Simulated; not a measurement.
Program: an electronic-structure code.

Input:

```yaml
crystal:
  periodic: [false, false, false]
  atoms:
    - { symbol: C, position_ang: [-0.268, 0.768012, -0.44036] }
    - { symbol: "N", position_ang: [0.578404, 0.260256, 0.650999] }
    - { symbol: Al, position_ang: [0.015954, -1.370535, 0.234395] }
    - { symbol: O, position_ang: [-0.854432, -0.423279, -0.956183] }
    - { symbol: H, position_ang: [0.315306, 1.284808, -1.230905] }
    - { symbol: H, position_ang: [-1.056132, 1.464151, -0.084687] }
    - { symbol: H, position_ang: [1.129168, 0.900069, 1.207426] }
    - { symbol: H, position_ang: [0.139732, -2.883492, 0.619315] }
basis:
  gaussian: { orbitals: def2-SVP }
hamiltonian:
  xc: b3lyp
  dispersion: d4
md:
  timestep: 0.5
  n_steps: 25
  ensemble: nve
  temperature: 500.0
  initial_velocities: maxwell_boltzmann
  seed: 310900
  friction: 0.01
scf:
  lower_state_search: "off"
```

Command:

```bash
$ dft run input.yaml --threads 1 --pin off --max-ram 2048MiB --backend cpu --events-out ev --progress --plain --runs-dir out
```

**Question.** What happens when this is run?

**Answer.** The input was rejected before any iteration.

```
Error: invalid value for `md.friction`: only applies to ensemble: nvt_langevin or npt_langevin — drop it or switch ensemble
```

Time and hardware: the B3LYP-D4/def2-SVP dynamics run behind this (8 atoms in its input) lasted 0.04 s of wall time on one thread of Arm Neoverse N1. The host was shared, so the time is rough. The program was a development build.
